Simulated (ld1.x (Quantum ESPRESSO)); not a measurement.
# An all-electron radial function and its pseudo partner (Ra (Z = 88))

Columns: radius, all-electron u(r) and pseudo u(r) of the 6p shell (level -16.58 eV) of radium in the configuration [Xe] 4f14 5d10 6s2 6p6 6d0 7s2 7p0; PBE, scalar-relativistic, TM scheme, ld1.x (Quantum ESPRESSO) 7.5.

| r (bohr) | all-electron | pseudo |
| --- | --- | --- |
| 0.210 | 0.1268 | 0.0153 |
| 0.420 | -0.0023 | 0.0619 |
| 0.630 | -0.4132 | 0.1412 |
| 0.840 | -0.2503 | 0.2543 |
| 1.050 | 0.1350 | 0.3972 |
| 1.260 | 0.4752 | 0.5541 |
| 1.470 | 0.6925 | 0.6947 |
| 1.680 | 0.7942 | 0.7849 |
| 1.890 | 0.8107 | 0.8075 |
| 2.100 | 0.7727 | 0.7724 |
| 2.310 | 0.7045 | 0.7045 |
| 2.520 | 0.6230 | 0.6230 |
| 2.730 | 0.5392 | 0.5392 |
| 2.940 | 0.4595 | 0.4595 |
| 3.150 | 0.3870 | 0.3870 |
| 3.360 | 0.3232 | 0.3232 |
| 3.570 | 0.2682 | 0.2682 |
| 3.780 | 0.2215 | 0.2215 |
| 3.990 | 0.1822 | 0.1822 |
| 4.200 | 0.1494 | 0.1494 |
| 4.410 | 0.1221 | 0.1221 |
| 4.620 | 0.0996 | 0.0996 |
| 4.830 | 0.0811 | 0.0811 |
| 5.040 | 0.0658 | 0.0658 |
| 5.250 | 0.0533 | 0.0533 |
| 5.460 | 0.0431 | 0.0431 |

Q: How many radial nodes do the two functions have?

A: The all-electron 6p function has n − l − 1 = 4 (the table is too coarse to show those close to the nucleus); the pseudo-wave has 0, since the states of the same l below it are removed with the core.

Q: At about which radius was the pseudo-wave matched?

A: 2.35 bohr. The columns agree to 0.0005 from 2.10 bohr on; several derivatives are matched, so the curves merge somewhat inside the radius.

Q: Is the pseudo-wave norm-conserving?

A: Yes: the TM scheme keeps the norm inside the radius equal to the all-electron one, which fixes the energy derivative of the logarithmic derivative at the level.

Timing: the run behind this took 3.5 s on one thread (processor not recorded).
